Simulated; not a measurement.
Consider the formal exchange of groups at a C–C bond: `C=NC(C)O` + `CS[SiH3]` → `CCS[SiH3]` + `C=NCO`.

Isolated molecules relaxed with PBE0-D4/def2-TZVP; ΔE leaves out vibrations. CCSD(T)/CBS is the MP2 limit (def2-TZVPP, def2-QZVPP) plus CCSD(T) − MP2 in def2-TZVPP, frozen cores. This one scheme is used for every species. DFT in def2-TZVPP. B3LYP here is the variant with VWN-RPA as its local correlation; programs differ in this. One conformer a species, not always the lowest.

Task: Is it downhill or uphill in electronic energy at CCSD(T)/CBS, and by how much? (An estimate is asked.)

Result: The calculation gave: Uphill: ΔE = +0.18 eV.

Task: What do these levels give: r2SCAN-D4, PBE0-D4, ωB97M-V, B2PLYP, PBE, r2SCAN, B3LYP, HF/def2-TZVPP, MP2/def2-TZVPP, CCSD/def2-TZVPP, HF/def2-QZVPP, MP2/CBS(def2)? (Estimate.)

Result: Computed: r2SCAN-D4 0.20, PBE0-D4 0.17, ωB97M-V 0.19, B2PLYP 0.17, PBE 0.16, r2SCAN 0.19, B3LYP 0.16, HF/def2-TZVPP 0.16, MP2/def2-TZVPP 0.18, CCSD/def2-TZVPP 0.17, HF/def2-QZVPP 0.16, MP2/CBS(def2) 0.18 eV.

Largest T1 diagnostic among the species: 0.012.

Wall-clock times of runs on species here (9 to 12 atoms): PBE0-D4/def2-TZVPP single point (4 runs), 1.2 to 7.5 s each; PBE0-D4/def2-TZVP vibrational analysis (3 runs), 39 s to 6.6 min each. They ran on 2 to 4 threads of Arm Neoverse V1 or Arm Neoverse V2 (where recorded). Some hosts were shared with other jobs. The program was a development build.
